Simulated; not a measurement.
Rh3+, 42 electrons, occupied as [Ar] 3d10 4s2 4p5.5 4d6 4f0.5 (fractional occupations, a model configuration). All-electron calculation, scalar-relativistic Kohn-Sham, PBEsol, spin-unpolarised, spherical densities, point nucleus. Program: a radial shooting solver on a logarithmic mesh with Libxc functionals.

Normalised radial functions P(r) = r R(r), r in bohr:

```
   r/bohr * 3s, o 4d (the largest magnitude, 1.78, reaches the edge; | marks zero, & curves that meet)
 0.005747                             o     *
 0.008995                             o       *
  0.01408                             o        *
  0.02186                             o       *
  0.03421                             o   *
  0.05355                       *     |o
  0.08382              *              | o
   0.1312                  *          |    o
   0.2053                             |      o  *
   0.3214                             |     o                    *
    0.499                           o |                   *
    0.781                  o          |    *
    1.222               o             *
    1.913                     o       *
    2.995                           o *
    4.687                             &
    7.337                             &
    11.39                             &
```

3s: eigenvalue -639.14 eV, 2 radial nodes at r = 0.0414, 0.172 bohr, <r> = 0.391 bohr, 90 % of the charge inside 0.576 bohr. 4d: eigenvalue -43.546 eV, 1 radial node at r = 0.462 bohr, <r> = 1.33 bohr, 90 % of the charge inside 2.05 bohr.

Time and hardware: the calculation behind this took 0.11 s of wall time on one thread (processor not recorded).
